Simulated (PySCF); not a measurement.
Magnetic shielding above rings: a mixed set.

NICS = −σ at a ghost point: NICS(0) at the centroid of the ring atoms, NICS(1) 1 Å to either side along the normal of their mean plane, zz for the tensor component along that normal. Level: GIAO PBE0/pcSseg-1 (PySCF, non-relativistic, gas phase) on the GFN2-xTB geometries, one conformer each. Atom numbers follow the mapped SMILES.

Task: Order these rings by mean NICS(1)zz, lowest (most negative) first (ppm).
A. ring C4–C7–C8 in `[CH2:1]1[CH2:2][CH2:3][C:4]2([CH2:5][CH2:6]1)[CH2:7][CH2:8]2`
B. ring C1–C2–C3–C4–C5–C6 in `[cH:1]1[cH:2][cH:3][c:4]2[c:5]([cH:6]1)[CH2:7][CH2:8][O:9]2`
C. ring P3–C5–C6–C7–C8–C9 in `[CH3:1][CH:2]=[P:3]1([CH3:4])[CH2:5][CH2:6][CH2:7][CH2:8][CH2:9]1`
D. ring C2–C3–S4–C5 in `[CH3:1][CH:2]1[CH2:3][S:4][CH2:5]1`
E. ring C2–C4–S5 in `[CH3:1][C:2]1([CH3:3])[CH2:4][S:5]1`
F. ring C2–C3–C4–C5–C6 in `[CH2:1]=[C:2]1[CH:3]=[CH:4][CH:5]=[C:6]1[C:7]([CH3:8])=[O:9]`

Result: B (-26.1), E (-22.5), A (-21.3), F (-5.3), C (3.7), D (8.0).

| SMILES | ring | NICS(0) | NICS(1) | NICS(1)zz | HOMA | rms pucker (Å) | ring atoms with four or more neighbours |
| --- | --- | --- | --- | --- | --- | --- | --- |
| c1ccc2c(c1)CCO2 | 6-membered carbocycle; formal bonds all aromatic | -9.0 | -10.7 | -26.1 | 0.99 | 0.00 | 0 |
| CC1(C)CS1 | 3-membered ring with S; formal bonds all single | -49.1 | -8.1 | -22.5 | – | 0.00 | 2 |
| C1CCC2(CC1)CC2 | 3-membered carbocycle; formal bonds all single | -44.0 | -8.4 | -21.3 | – | 0.00 | 3 |
| C=C1C=CC=C1C(C)=O | 5-membered carbocycle; formal bonds 2 double, 3 single | -0.2 | -4.4 | -5.3 | 0.11 | 0.00 | 0 |
| CC=P1(C)CCCCC1 | 6-membered ring with P; formal bonds all single | -2.1 | -2.0 | 3.7 | – | 0.27 | 6 |
| CC1CSC1 | 4-membered ring with S; formal bonds all single | -0.8 | 0.8 | 8.0 | – | 0.09 | 3 |

NICS(0) gives another order. The isotropic NICS(1) gives another order. HOMA uses Krygowski's 1993 parameters; it is left out where a ring has a four-coordinate atom, a triple bond, no multiple bond or a kind of bond without parameters. NICS(1) and NICS(1)zz are means over the two faces.

Run times: 6 timed runs behind this (PBE0/pcSseg-1 NMR shielding; inputs of 13 to 26 atoms) needed 10 to 74 s of wall time each (median 43 s), on one thread of Arm Neoverse V1 or Arm Neoverse V2 (where recorded). Some machines were shared with other jobs, which can slow a run.
